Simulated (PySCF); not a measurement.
The aim was a calculation of C5H15SeSi2, charge +1, singlet, at a GFN2-xTB geometry (a state made from the parent by changing its charge) with PySCF with HF/STO-3G.

Input for PySCF:
```python
from pyscf import gto, scf

mol = gto.M(
    atom='''
C     3.63629044    0.60895657    0.75535384
Si    2.01947373    0.02387259   -0.01547822
C     2.23984704   -1.10440938   -1.51822069
Se    0.13599194    0.65166700    0.85398131
Si   -1.92275915   -0.34279573   -0.41222700
C    -1.78464750    0.51553423   -2.10163194
C    -1.78464750    0.51553423   -2.10163194
C    -1.54811273   -2.20576155   -0.37175647
C    -3.27290852    0.28444337    0.75797851
H     3.45231706    1.16010401    1.67493765
H     4.28852525   -0.23057797    0.98996723
H     4.17728799    1.26576157    0.07635533
H     1.34882471   -1.13708736   -2.13998063
H     3.06890730   -0.77209312   -2.14003650
H     2.46129837   -2.12213480   -1.20308861
H    -0.93064621    0.16988368   -2.67846420
H    -1.69373062    1.59287504   -1.98683539
H    -2.67414542    0.32569972   -2.69545412
H    -1.31388989   -2.53819601    0.63649348
H    -2.41426382   -2.76967874   -0.70589163
H    -0.71627181   -2.47878887   -1.01569838
H    -4.26368870    0.00721790    0.40788299
H    -3.14800329   -0.12607354    1.75783402
H    -3.24306317    1.36875500    0.84414770
''',
    basis='sto-3g',
    charge=1,
    verbose=4,
)

mf = scf.RHF(mol)
mf.kernel()
```

The log (banner, timings and long lists left out):

```
[INPUT] num. electrons = 112
[INPUT] charge = 1
[INPUT] spin (= nelec alpha-beta = 2S) = 0
[INPUT] symmetry False subgroup None
[INPUT] Mole.unit = angstrom
[INPUT] Symbol           X                Y                Z      unit          X                Y                Z       unit  Magmom
[INPUT]  1 C      3.636290440000   0.608956570000   0.755353840000 AA    6.871593040974   1.150761139055   1.427411884739 Bohr   0.0
[INPUT]  2 Si     2.019473730000   0.023872590000  -0.015478220000 AA    3.816252265454   0.045112656984  -0.029249596696 Bohr   0.0
[INPUT]  3 C      2.239847040000  -1.104409380000  -1.518220690000 AA    4.232697466518  -2.087031257601  -2.869021300748 Bohr   0.0
[INPUT]  4 Se     0.135991940000   0.651667000000   0.853981310000 AA    0.256987521748   1.231472154417   1.613790791397 Bohr   0.0
[INPUT]  5 Si    -1.922759150000  -0.342795730000  -0.412227000000 AA   -3.633488197002  -0.647790046370  -0.778996131151 Bohr   0.0
[INPUT]  6 C     -1.784647500000   0.515534230000  -2.101631940000 AA   -3.372495003890   0.974218502539  -3.971508781238 Bohr   0.0
[INPUT]  7 C     -1.784647500000   0.515534230000  -2.101631940000 AA   -3.372495003890   0.974218502539  -3.971508781238 Bohr   0.0
[INPUT]  8 C     -1.548112730000  -2.205761550000  -0.371756470000 AA   -2.925509069653  -4.168285225596  -0.702517913335 Bohr   0.0
[INPUT]  9 C     -3.272908520000   0.284443370000   0.757978510000 AA   -6.184900733556   0.537520067248   1.432371792206 Bohr   0.0
[INPUT] 10 H      3.452317060000   1.160104010000   1.674937650000 AA    6.523933738564   2.192278854910   3.165173434223 Bohr   0.0
[INPUT] 11 H      4.288525250000  -0.230577970000   0.989967230000 AA    8.104138200782  -0.435729213658   1.870766936994 Bohr   0.0
[INPUT] 12 H      4.177287990000   1.265761570000   0.076355330000 AA    7.893930244535   2.391942706299   0.144290661851 Bohr   0.0
[INPUT] 13 H      1.348824710000  -1.137087360000  -2.139980630000 AA    2.548909291946  -2.148783690105  -4.043977302574 Bohr   0.0
[INPUT] 14 H      3.068907300000  -0.772093120000  -2.140036500000 AA    5.799394298678  -1.459044539461  -4.044082881573 Bohr   0.0
[INPUT] 15 H      2.461298370000  -2.122134800000  -1.203088610000 AA    4.651179830138  -4.010253571409  -2.273507976484 Bohr   0.0
[INPUT] 16 H     -0.930646210000   0.169883680000  -2.678464200000 AA   -1.758666455764   0.321033628233  -5.061563772452 Bohr   0.0
[INPUT] 17 H     -1.693730620000   1.592875040000  -1.986835390000 AA   -3.200687000590   3.010097576256  -3.754574741693 Bohr   0.0
[INPUT] 18 H     -2.674145420000   0.325699720000  -2.695454120000 AA   -5.053402461060   0.615483269648  -5.093670068131 Bohr   0.0
[INPUT] 19 H     -1.313889890000  -2.538196010000   0.636493480000 AA   -2.482892049935  -4.796495309364   1.202798357271 Bohr   0.0
[INPUT] 20 H     -2.414263820000  -2.769678740000  -0.705891630000 AA   -4.562297412246  -5.233934271630  -1.333941854323 Bohr   0.0
[INPUT] 21 H     -0.716271810000  -2.478788870000  -1.015698380000 AA   -1.353557551647  -4.684232084920  -1.919391763364 Bohr   0.0
[INPUT] 22 H     -4.263688700000   0.007217900000   0.407882990000 AA   -8.057203923403   0.013639854194   0.770787141969 Bohr   0.0
[INPUT] 23 H     -3.148003290000  -0.126073540000   1.757834020000 AA   -5.948864057330  -0.238244462154   3.321824870243 Bohr   0.0
[INPUT] 24 H     -3.243063170000   1.368755000000   0.844147700000 AA   -6.128501195964   2.586572081629   1.595207961682 Bohr   0.0

WARN: Atoms [5 6] have the same coordinates

WARN: Atoms [6 5] have the same coordinates

Traceback (most recent call last):
  File "input.py", line 3, in <module>
  File "site-packages/pyscf/gto/mole.py", line 119, in M
  File "site-packages/pyscf/gto/mole.py", line 2624, in build
  File "site-packages/pyscf/gto/mole.py", line 2854, in dump_input
  File "site-packages/pyscf/gto/mole.py", line 2440, in enuc
  File "site-packages/pyscf/gto/mole.py", line 1545, in classical_coulomb_energy
RuntimeError: Ill geometry
```

Task: Diagnose this run.

Result: The line of atom 6 was pasted twice. The program stops before any SCF cycle: `RuntimeError: Ill geometry`. Mend: delete the second copy.
```diff
-C    -1.78464750    0.51553423   -2.10163194
```
The mended run converges to -3140.52103 Eh.
